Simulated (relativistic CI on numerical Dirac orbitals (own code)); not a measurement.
Calculated levels, Hs XCV

Calculated at this level of theory: Dirac-Coulomb-Breit CI, orbitals from a KLI potential per configuration, model QED (radiative potential, 1s self-energy scaled to tabulated hydrogen-like ionisation energies), unscaled Slater integrals (own radial code, finite nucleus).

Configuration list (outside the closed core [Ne]): 3s²3p², 3s²3p3d, 3s3p³, 3s²3d², 3p⁴, 3s3p²3d, 3p²3d², 3s3p3d², 3p³3d, 3s²3d4s, 3s²3p4s, 3s²3d4p, 3s²3p4p, 3s3p3d4s, 3p³4s, 3s²3p4d, 3s3p3d4p, 3s²3p4f, 3p³4p, 3s3p²4s, 3p²3d4s, 3s3p²4p, 3p²3d4p, 3s²4s², 3s3p²4d, 3s3p²4f, 3s²3p5s, 3s²4s4p, 3s²3p5p, 3s²3p5d, 3s²4p², 3s²3p5f, 3s²3p5g, 3s3p4s², 3s3p4s4p, 3s²3p6s. Levels of other configurations are missing.

The lowest level is 3s²3p² ³P0, with 67 % of that term; Hund's rules for 3s²3p² give ³P with J = 0, in agreement.

```tsv
No.	Configuration	Term	J	E (eV)	%	Next component (%)
1	3s²3p²	³P	0	0.00	67	33 ¹S
2	3s²3p²	³P	1	2426.08	100	
3	3s²3p²	¹D	2	2438.75	66	34 ³P
4	3s3p³(2P°)	³P°	2	2745.42	47	23 ⁵S°
5	3s3p³(2P°)	¹P°	1	2778.09	22	20 ³D°
6	3s²3p3d	³F°	2	2780.05	72	19 ¹D°
7	3s²3p3d	³D°	1	2872.56	34	22 ¹P°
8	3s3p²(1S)<2S>3d	³D	1	3108.72	49	33 ⁵F
9	3s3p²(1S)<2S>3d	³D	2	3121.99	30	17 ³F
10	3s²3p3d	³P°	2	3275.09	48	35 ³D°
11	3s²3p3d	³F°	3	3279.77	46	32 ¹F°
12	3s3p²(1S)<2S>3d	³D	3	3596.44	39	16 ⁵D
13	3s3p²(1S)<2S>3d	³D	2	3621.84	27	24 ³F
14	3s²3p²	³P	2	4881.33	66	33 ¹D
15	3s²3p²	¹S	0	4914.53	66	32 ³P
16	3s3p³(2D°)	³D°	2	5150.67	50	43 ⁵S°
17	3s3p³(2D°)	³D°	3	5183.50	94	3 3s²3p3d ³F°
18	3s3p³(2P°)	³P°	0	5193.86	74	25 3s²3p3d ³P°
19	3s3p³(2D°)	¹D°	2	5212.75	43	22 3s²3p3d ³D°
20	3s²3p3d	³P°	1	5219.01	21	21 3s3p³ ³P°
21	3s3p³(2P°)	³P°	1	5247.53	36	25 ³S°
22	3s²3p3d	³F°	3	5271.77	49	38 ¹F°
23	3s²3p3d	³P°	0	5293.98	74	25 3s3p³ ³P°
24	3s²3p3d	³P°	1	5295.07	34	25 ³D°
25	3s3p³(2D°)	¹D°	2	5298.85	34	27 3s²3p3d ³D°
26	3s3p²(3P)<4P>3d	⁵F	2	5487.75	37	23 ³F
27	3s3p²(3P)<4P>3d	⁵D	0	5495.16	77	17 ³P
28	3s3p²(3P)<4P>3d	⁵D	1	5498.34	47	24 ⁵F
29	3s3p²(3P)<4P>3d	⁵F	3	5508.01	39	36 ³F
30	3s3p²(1D)<2D>3d	³G	4	5536.78	33	27 ³F
31	3p⁴	³P	2	5542.49	31	16 3s3p²3d ³D
32	3s3p²(3P)<2P>3d	³F	2	5555.76	48	12 3s²3d² ³F
33	3p⁴	¹S	0	5568.91	33	26 3s3p²3d ³P
34	3s3p²(1D)<2D>3d	¹F	3	5574.61	27	23 ³D
35	3s3p²(3P)<2P>3d	³D	1	5584.19	24	18 ³P
36	3s3p²(3P)<2P>3d	³F	3	5586.97	26	25 ³G
37	3s3p²(3P)<2P>3d	³D	1	5589.29	38	21 ⁵P
38	3s3p²(1D)<2D>3d	³D	2	5599.33	25	13 ³F
39	3s²3d²	³F	2	5630.91	23	20 3s3p²3d ³F
40	3s3p²(1D)<2D>3d	³D	1	5640.19	35	28 ¹P
41	3p⁴	¹S	0	5645.71	26	25 3s²3d² ³P
42	3s²3p3d	³F°	4	5693.11	99	
43	3s²3d²	³F	2	5695.01	30	17 3s3p²3d ³F
44	3s²3p3d	¹D°	2	5711.31	45	43 ³P°
45	3s3p²(1D)<2D>3d	³P	0	5737.13	34	32 3s²3d² ³P
```

Energies count from the lowest computed level; ° marks odd parity. Percentages are summed over parent terms; the parents shown are those of the largest component, closed shells are left out there, and <> holds an intermediate term.

The mean weight of the leading LS term, summed over parents, in these 45 levels is 46 %, and that of the leading jj configuration (from the same eigenvectors) 85 %, so jj coupling describes them better and the LS labels are nominal.

At this charge energies of transitions that change n are usually good to better than 1 %, and those within a shell (Δn = 0) to a few per cent.

LS names give the leading component of a level, which can be under half, so a name can repeat, a term be missing and a line seem to break the LS rules.

Time and hardware: the run behind this needed 2 s of wall time on one thread (processor not recorded).
